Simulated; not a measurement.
Computed with an electronic-structure code on PBE0-D4/def2-TZVP structures; ΔE is electronic, products minus reactants. CBS: MP2 limit from def2 TZ/QZ plus the TZ coupled-cluster correction, frozen cores. DFT in def2-TZVPP. B3LYP here is the variant with VWN-RPA as its local correlation; programs differ in this. HSE06 is defined as in plane-wave codes. For Mg outer-core shells are correlated without core-valence functions, which leaves a few kJ/mol of doubt a bond. One conformer a species, not always the lowest.

Consider the redistribution: `CC[Si]Cl` + `[NH2][Mg][N]([SiH3])[SiH3]` → `[SiH3]N([SiH3])[Si]Cl` + `C[CH2][Mg][NH2]`.

| level | ΔE (kJ/mol) | difference from CCSD(T)/CBS |
| --- | --- | --- |
| LDA (SPW92) | -11.9 | -13.7 |
| PBE-D4 | -8.1 | -9.9 |
| revPBE-D4 | -7.2 | -9.0 |
| BLYP-D4 | -10.9 | -12.7 |
| r2SCAN-D4 | 2.2 | 0.4 |
| B97M-V | 3.4 | 1.6 |
| PBE0-D4 | -2.3 | -4.1 |
| B3LYP-D4 | -5.7 | -7.5 |
| r2SCANh-D4 | 2.8 | 1.0 |
| r2SCAN0-D4 | 3.6 | 1.8 |
| HSE06-D4 | -2.5 | -4.3 |
| CAM-B3LYP-D4 | -2.6 | -4.4 |
| ωB97X-V | 0.1 | -1.7 |
| ωB97M-V | -5.9 | -7.7 |
| B2PLYP | -1.9 | -3.7 |
| PBE-QIDH | 0.8 | -1.0 |
| PBE | -5.3 | -7.1 |
| revPBE | -1.1 | -2.9 |
| r2SCAN | 2.6 | 0.8 |
| PBE0 | 0.1 | -1.7 |
| B3LYP | -0.8 | -2.6 |
| r2SCANh | 3.3 | 1.5 |
| r2SCAN0 | 4.1 | 2.3 |
| HSE06 | -0.2 | -2.0 |
| BHLYP | 3.8 | 2.0 |
| CAM-B3LYP | 0.0 | -1.8 |
| RPA@PBE/def2-TZVPP | -1.7 | -3.5 |
| HF/def2-SVP | 19.2 | 17.4 |
| MP2/def2-SVP | 4.5 | 2.7 |
| CCSD/def2-SVP | 8.4 | 6.6 |
| CCSD(T)/def2-SVP | 5.8 | 4.0 |
| HF/def2-TZVPP | 14.0 | 12.2 |
| MP2/def2-TZVPP | -3.7 | -5.5 |
| SCS-MP2/def2-TZVPP | -0.8 | -2.6 |
| CCSD(T)/def2-TZVPP | -1.2 | -3.0 |
| HF/def2-QZVPP | 15.6 | 13.8 |
| MP2/def2-QZVPP | -1.4 | -3.2 |
| SCS-MP2/def2-QZVPP | 1.9 | 0.1 |
| MP2/CBS(def2) | -0.7 | -2.5 |
| CCSD/CBS(def2) | 5.3 | 3.5 |
| CCSD(T)/CBS | 1.8 | 0 |

Largest T1 diagnostic among the species: 0.013.

In def2-TZVPP, CCSD(T) changes the Hartree–Fock value by −15.2 kJ/mol (the triples alone add −3.5 kJ/mol) and MP2 changes it by −17.7 kJ/mol. From BLYP to BHLYP (50 % exact exchange), in def2-TZVPP and without D4, ΔE moves by +8.5 kJ/mol. At CCSD(T), def2-SVP lies +4.0 kJ/mol from the extrapolated value and def2-TZVPP −3.0 kJ/mol.

CCSD(T)/CBS has its own doubt, a few kJ/mol and more with outer-core shells, so smaller differences from it don't rank the levels.

Wall times of runs on species here (9 to 13 atoms): revPBE-D4/def2-TZVPP single point (4 runs), 1.4 to 11 s each on 2 to 4 threads; PBE0-D4/def2-TZVPP single point (4 runs), 1.9 to 23 s each on 2 to 4 threads; B3LYP-D4/def2-TZVPP single point (4 runs), 2.9 to 26 s each on 2 to 4 threads; r2SCAN0-D4/def2-TZVPP single point (4 runs), 3.3 to 28 s each on 2 to 4 threads; MP2/def2-QZVPP single point (4 runs), 15 to 27 s each on 2 to 4 threads, plus one NVIDIA H100 GPU for one of the runs; PBE0-D4/def2-TZVP vibrational analysis (4 runs), 91 s to 4.4 min each on 2 to 4 threads, plus one NVIDIA H100 GPU for one of the runs. The processor was Arm Neoverse V2 (where recorded). Some hosts and some GPUs were shared, and the program was a development build.
